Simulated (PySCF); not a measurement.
## How methods differ on the fine-structure interval of Cf⁵³⁺

Cf⁵³⁺ [Kr] 4d9 [4d3/2^4 4d5/2^5, M_J = 5/2] → Cf⁵³⁺ [Kr] 4d9 [4d3/2^3 4d5/2^6, M_J = 3/2], as a difference of total energies. Calculation: PySCF 2.14, in an uncontracted even-tempered set (16 s from 8.3 bohr⁻², ratio 2.8; 14 p from 11 bohr⁻², ratio 2.8; 9 d from 11 bohr⁻², ratio 2.8; 3 f from 46 bohr⁻², ratio 3); the two-component X2C-1e Hamiltonian. Correlated levels: [Ar] 3d10 frozen; the 90 highest virtual spinors dropped. "Screened" scales the spin-orbit matrix elements by Boettger's factors to mimic the two-electron term; Breit and QED terms are absent.

```json
{"method": "GHF (screened spin-orbit)", "fine-structure interval (cm⁻¹)": "639430"}
{"method": "GMP2 (screened spin-orbit)", "fine-structure interval (cm⁻¹)": "640070"}
{"method": "GHF (bare spin-orbit)", "fine-structure interval (cm⁻¹)": "713400"}
```
